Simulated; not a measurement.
This geometry of CH4AlNO (8 atoms, charge 0, multiplicity 1) is a first-order saddle point.

Method: RKS B3LYP-D4/def2-SVP.

```xyz
8
Properties=species:S:1:pos:R:3
N -1.019 1.612 -0.458
Al -0.136 0.124 -0.105
C 1.019 -1.238 0.533
O -0.046 -1.541 -0.496
H -0.778 2.278 -1.186
H -1.852 1.923 0.033
H 0.866 -1.795 1.471
H 2.037 -1.420 0.153
```

(1) Which two structures does it join? (They come from a converged band through this point; their orientation in space is the band's.)

(2) How far does it lie above each of them?

Answers

(1) No bond is made or broken. The dihedral H5–N1–Al2–O4 goes from 0 to -180°. The two ends are copies of one structure, up to a mirror image or an exchange of like atoms.

First end point:

```xyz
8
Properties=species:S:1:pos:R:3
N -0.977 1.648 -0.395
Al -0.100 0.159 -0.075
C 0.900 -1.330 0.535
O 0.316 -1.327 -0.838
H -1.454 1.865 -1.266
H -1.080 2.415 0.263
H 0.486 -2.121 1.181
H 2.001 -1.367 0.538
```

Last end point:

```xyz
8
Properties=species:S:1:pos:R:3
N -0.976 1.648 -0.398
Al -0.100 0.160 -0.072
C 0.900 -1.329 0.537
O 0.312 -1.328 -0.833
H -1.076 2.419 0.255
H -1.456 1.859 -1.268
H 0.488 -2.119 1.186
H 2.001 -1.367 0.537
```

(2) 0.218 eV above the first and 0.218 eV above the second. This is the barrier of this one path; another mechanism may lie lower.

Run time: 67 s on 1 thread of Intel(R) Xeon(R) Platinum 8488C (Sapphire Rapids), on a shared host, peak memory 0.25 GiB.
